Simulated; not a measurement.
The zirconium ion Zr2+, 38 electrons, occupied as [Ar] 3d10 4s2 4p5 4d2 5p1 (not the ground configuration). All-electron calculation, Dirac Kohn-Sham, LDA (Slater exchange, VWN5 correlation), spin-unpolarised, spherical densities, point nucleus; open shells fill j = l - 1/2 first. Program: a radial shooting solver on a logarithmic mesh with Libxc functionals.

X-ray form factor f0, the Fourier transform of the density (f0(0) = 38):

sin(theta)/lambda (1/angstrom),f0 (electrons)
0.05,37.301
0.1,35.554
0.15,33.391
0.2,31.187
0.25,29.064
0.3,27.075
0.4,23.634
0.5,20.913
0.6,18.692
0.8,14.976
1,11.880
1.25,9.029
1.5,7.264
2,5.564

Run time: the calculation behind this needed 0.1 s of wall time on one thread (processor not recorded).
